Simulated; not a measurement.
The numbers below are computed, except where a source is named.
Species: Ir3+. Configuration: [Kr] 4d10 4f14 5s2 5p5.5 5d6.5 (fractional occupations, a model configuration). Level of theory: scalar-relativistic Kohn-Sham, r2SCAN, spin-polarised, spherical densities, finite nucleus; open shells are filled with parallel spins first (spin-orbit coupling, left out, can overturn this in heavy ions); meta-GGA in the generalised Kohn-Sham scheme; Fermi nuclear charge, rms radius 5.4032 fm (a radial shooting solver on a logarithmic mesh with Libxc functionals).

Normalised radial functions P(r) = r R(r), r in bohr:

r	5p down
0.00154	0.0044
0.002353	0.0088
0.003624	0.0178
0.005538	0.0351
0.00853	0.0678
0.01303	0.1223
0.01992	0.1995
0.03068	0.2733
0.04688	0.2559
0.07221	0.0316
0.1103	-0.3174
0.17	-0.3167
0.2597	0.2959
0.3969	0.5475
0.6113	-0.3473
0.9341	-1.0981
1.439	-0.7707
2.199	-0.2134
3.387	-0.0185
5.175	-0.0003

5p down: eigenvalue -86.352 eV, 3 radial nodes at r = 0.0751, 0.218, 0.536 bohr, <r> = 1.12 bohr, 90 % of the charge inside 1.62 bohr.

Time and hardware: the calculation behind this took 0.32 s of wall time on one thread (processor not recorded).
